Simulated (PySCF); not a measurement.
Intended: C4H12N, charge +1, singlet, at a GFN2-xTB geometry, HF/6-31G (PySCF).

Input for PySCF:
```python
from pyscf import gto, scf

mol = gto.M(
    atom='''
C    -0.253427   -0.622842   -1.311803
N     0.000000    0.000000    0.000000
C     0.069351    1.464142   -0.156408
C    -1.093571   -0.343916    0.926720
C     1.277647   -0.497384    0.541491
H    -1.194908   -0.264612   -1.724653
H    -0.307283   -1.705567   -1.211971
H     0.547009   -0.377351   -2.007645
H     0.256317    1.938503    0.805458
H    -0.868423    1.846340   -0.555988
H     0.873494    1.733601   -0.838981
H    -2.044701    0.017517    0.539579
H    -1.157076   -1.423437    1.052261
H    -0.919961    0.109679    1.901025
H     1.241374   -1.578668    0.662609
H     2.095667   -0.250453   -0.133066
H     1.478490   -0.045551    1.511372
''',
    basis='6-31g',
    charge=1,
    spin=2,
    verbose=4,
)

mf = scf.UHF(mol)
mf.kernel()
mf.analyze()
```

It wrote (shortened):

```
spin_pop of  16 H 2s        0.01126
 ** Mulliken Spin Density (per atom)  **
spin density of  0 C =      0.22877
spin density of  1 N =      0.46046
spin density of  2 C =      0.22906
spin density of  3 C =      0.22926
spin density of  4 C =      0.22868
spin density of  5 H =      0.05827
spin density of  6 H =      0.03905
spin density of  7 H =      0.05852
spin density of  8 H =      0.03909
spin density of  9 H =      0.05835
spin density of  10 H =      0.05858
spin density of  11 H =      0.03897
spin density of  12 H =      0.05850
spin density of  13 H =      0.05844
spin density of  14 H =      0.05847
spin density of  15 H =      0.03916
spin density of  16 H =      0.05838
 ** Mulliken pop alpha/beta on meta-lowdin orthogonal AOs **
 ** Mulliken pop       alpha | beta **
In total            22.00000 | 20.00000
 ** Mulliken atomic charges   ( Nelec_alpha | Nelec_beta ) **
charge of  0C =     -0.25291  (     3.24084      3.01207 )
charge of  1N =      0.13284  (     3.66381      3.20335 )
charge of  2C =     -0.25289  (     3.24098      3.01192 )
charge of  3C =     -0.25285  (     3.24105      3.01180 )
charge of  4C =     -0.25298  (     3.24083      3.01215 )
charge of  5H =      0.15799  (     0.45014      0.39187 )
charge of  6H =      0.15354  (     0.44275      0.40370 )
charge of  7H =      0.15811  (     0.45021      0.39168 )
charge of  8H =      0.15356  (     0.44276      0.40368 )
charge of  9H =      0.15804  (     0.45016      0.39181 )
charge of  10H =      0.15815  (     0.45022      0.39163 )
charge of  11H =      0.15354  (     0.44271      0.40375 )
charge of  12H =      0.15813  (     0.45019      0.39169 )
charge of  13H =      0.15808  (     0.45018      0.39174 )
charge of  14H =      0.15807  (     0.45020      0.39173 )
charge of  15H =      0.15358  (     0.44279      0.40363 )
charge of  16H =      0.15801  (     0.45019      0.39180 )

WARN: System has nonzero charge 1; the dipole moment is origin-dependent.
Location of origin: [0. 0. 0.]

Dipole moment(X, Y, Z, Debye): -0.00002,  0.00020, -0.00013
```

**Question.** Why isn't this the intended calculation, and what should change?

**Answer.** The spin was typed as 2, another state of the same parity. The run doesn't converge: `SCF not converged.`. Mend: spin=0.
```diff
     charge=1,
-    spin=2,
+    spin=0,
 )
-mf = scf.UHF(mol)
+mf = scf.RHF(mol)
 mf.kernel()
```
The mended run converges to -212.58835 Eh.
